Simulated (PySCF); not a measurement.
CH₆Si₂, SMILES `[SiH3][C][SiH3]` (charge 0, multiplicity 3)

Method: PBE0-D3(BJ)/def2-TZVP (PySCF).

- highest occupied spin orbital = -7.29 eV
- dipole moment = 0.00 D
- total energy = -620.3099 Ha
- cost = roughly 110 core-seconds

```xyz
9

Si     1.7917     0.1235    -0.2824
C      0.0004    -0.0001     0.0024
Si    -1.7916    -0.1235     0.2828
H      2.2034    -0.8031    -1.3721
H      2.5347    -0.2347     0.9566
H      2.1548     1.5132    -0.6732
H     -2.5086     0.9071    -0.5167
H     -2.2829    -1.4694    -0.1207
H     -2.1018     0.0871     1.7233
```
Charge 0, spin multiplicity 3.
